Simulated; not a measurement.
Program: an electronic-structure code.

input.yaml

```yaml
crystal:
  periodic: [false, false, false]
  atoms:
    - { symbol: C, position_ang: [-0.072288, 1.350885, -0.621295] }
    - { symbol: B, position_ang: [-0.217807, -0.177976, -0.27833] }
    - { symbol: C, position_ang: [0.479521, -0.816896, 0.988313] }
    - { symbol: O, position_ang: [-0.978989, -0.927499, -1.117372] }
    - { symbol: H, position_ang: [-0.423913, 1.592941, -1.63426] }
    - { symbol: H, position_ang: [-0.675249, 1.938729, 0.093313] }
    - { symbol: H, position_ang: [0.964326, 1.705148, -0.50525] }
    - { symbol: H, position_ang: [0.19403, -1.861509, 1.192119] }
    - { symbol: H, position_ang: [1.574633, -0.789226, 0.855225] }
    - { symbol: H, position_ang: [0.272143, -0.222125, 1.892612] }
    - { symbol: H, position_ang: [-1.051008, -1.849471, -0.844476] }
basis:
  gaussian: { orbitals: def2-SVP }
hamiltonian:
  xc: cam_b3lyp
  dispersion: d4
neb:
  order_check: false
  images: 4
  f_tol: 0.05
  max_iterations: 8
  climbing: false
  final_atoms:
    - { symbol: C, position_ang: [0.27067262, 1.47243396, -0.10295226] }
    - { symbol: B, position_ang: [-0.57217377, -0.9984278, 0.0053413] }
    - { symbol: C, position_ang: [0.5810612, 0.02508332, 0.28327672] }
    - { symbol: O, position_ang: [-0.26586134, -2.25292457, -0.39334427] }
    - { symbol: H, position_ang: [0.12064234, 1.57789796, -1.18926975] }
    - { symbol: H, position_ang: [-0.64912675, 1.83028917, 0.38576142] }
    - { symbol: H, position_ang: [1.08285104, 2.15949953, 0.17970189] }
    - { symbol: H, position_ang: [-1.74158974, -0.70073357, 0.16675316] }
    - { symbol: H, position_ang: [1.51704644, -0.32323391, -0.18405484] }
    - { symbol: H, position_ang: [0.75993777, -0.02886895, 1.37606616] }
    - { symbol: H, position_ang: [-1.03806081, -2.81801414, -0.50668054] }
  initial_path: idpp
  relax_end_points: true
```

Run as:

```bash
$ dft run input.yaml --threads 2 --pin off --max-ram 3072MiB --backend cpu --events-out ev --progress --plain --runs-dir out
```

**Question.** What does the program answer?

**Answer.** The input was rejected before any iteration.

```
Error: invalid value for `basis.gaussian`: such a run doesn't read neb.relax_end_points; remove what it names
```

Time and hardware: the CAM-B3LYP-D4/def2-SVP path search behind this (11 atoms in its input) lasted 0.02 s of wall time on 2 threads of Arm Neoverse V1. The host was shared, so the time is rough. The program was a development build.
